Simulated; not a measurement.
Values are calculated unless marked as measured or tabulated.
Problem. Ra, 88 electrons, occupied as [Rn] 7s2. Code: a radial shooting solver on a logarithmic mesh with Libxc functionals. Model: Dirac Kohn-Sham, exchange-only LDA, spin-unpolarised, spherical densities, finite nucleus; Fermi nuclear charge, rms radius 5.7211 fm. Some entries of the table are withheld. Estimate them.

orbital,occ.,eigenvalue (eV),<r^2> (bohr^2)
1s1/2,2,-103819.0,0.0002968
2s1/2,2,-19061.51,0.004404
2p1/2,2,(1),(2)
2p3/2,4,(3),(4)
3s1/2,2,-4725.562,0.02848
3p1/2,2,-4408.882,0.02567
3p3/2,4,-3709.866,0.03188
3d3/2,4,-3192.674,0.02406
3d5/2,6,-3047.577,0.02572
4s1/2,2,-1156.689,0.1338
4p1/2,2,-1015.464,0.1341
4p3/2,4,-837.2694,0.1632
4d3/2,4,-607.9367,0.1649
4d5/2,6,-574.8254,0.1744
4f5/2,6,(5),0.1750
4f7/2,8,(6),0.1801
5s1/2,2,(7),(8)
5p1/2,2,-186.8016,0.6627
5p3/2,4,-147.4599,0.8118
5d3/2,4,-70.7103,1.096
5d5/2,6,-65.1429,1.167
6s1/2,2,-33.6572,3.157
6p1/2,2,-19.7114,4.165
6p3/2,4,-14.0708,5.431
7s1/2,2,-2.6375,26.68
7p1/2,0,-0.7664,53.25
6d3/2,0,-0.7387,24.82
6d5/2,0,-0.5344,29.58
7p3/2,0,-0.4541,74.20

Solution. 
(1) 2p1/2 eigenvalue (eV): -18372.86
(2) 2p1/2 <r^2> (bohr^2): 0.003058
(3) 2p3/2 eigenvalue (eV): -15301.19
(4) 2p3/2 <r^2> (bohr^2): 0.004228
(5) 4f5/2 eigenvalue (eV): -274.3034
(6) 4f7/2 eigenvalue (eV): -266.0721
(7) 5s1/2 eigenvalue (eV): -239.5563
(8) 5s1/2 <r^2> (bohr^2): 0.6001

Time and hardware: the run behind this took 0.23 s (wall time) on one thread (processor not recorded).
